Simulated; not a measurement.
All-electron atom: Mn II in [Ar] 3d5 4s1.

Calculated with a radial shooting solver on a logarithmic mesh with Libxc functionals: Dirac Kohn-Sham, LDA (Slater exchange, Perdew-Wang correlation), spin-unpolarised, spherical densities, point nucleus; open shells are shared between the two j in proportion to 2j + 1; speed of light set to 411.108 atomic units (3 times the physical value, a model run).

Energy parts (Ry):
part                       energy
total                 -2297.94281
kinetic                2298.46260
electron-nucleus      -5453.88997
Hartree                 955.94981
exchange-correlation    -98.46525

Orbitals (lengths in bohr, moments of r in powers of bohr; r(max) is where P^2 peaks):
| orbital | occ. | eigenvalue (Ry) | <r> | r(max) | <r^4> |
|---|---|---|---|---|---|
| 1s1/2 | 2 | -468.4414 | 0.06160 | 0.04053 | 0.00006617 |
| 2s1/2 | 2 | -54.42026 | 0.2828 | 0.2354 | 0.01554 |
| 2p1/2 | 2 | -46.80426 | 0.2482 | 0.1891 | 0.01168 |
| 2p3/2 | 4 | -46.72067 | 0.2485 | 0.1894 | 0.01173 |
| 3s1/2 | 2 | -6.77380 | 0.8612 | 0.7430 | 1.196 |
| 3p1/2 | 2 | -4.59966 | 0.9078 | 0.7534 | 1.674 |
| 3p3/2 | 4 | -4.58941 | 0.9088 | 0.7542 | 1.681 |
| 3d3/2 | 2 | -1.13175 | 1.180 | 0.7551 | 9.014 |
| 3d5/2 | 3 | -1.13075 | 1.181 | 0.7554 | 9.034 |
| 4s1/2 | 1 | -0.88430 | 2.806 | 2.387 | 128.4 |
| 4p1/2 | 0 | -0.54283 | 3.482 | 2.924 | 316.9 |
| 4p3/2 | 0 | -0.54221 | 3.485 | 2.927 | 317.9 |
| 5s1/2 | 0 | -0.23689 | 7.049 | 6.424 | 4695 |

The highest occupied level is 4s1/2 at -12.031 eV. The density falls to 0.001 e/bohr^3 at r = 3.95 bohr.

The run behind this needed 0.16 s of wall time on one thread (processor not recorded).
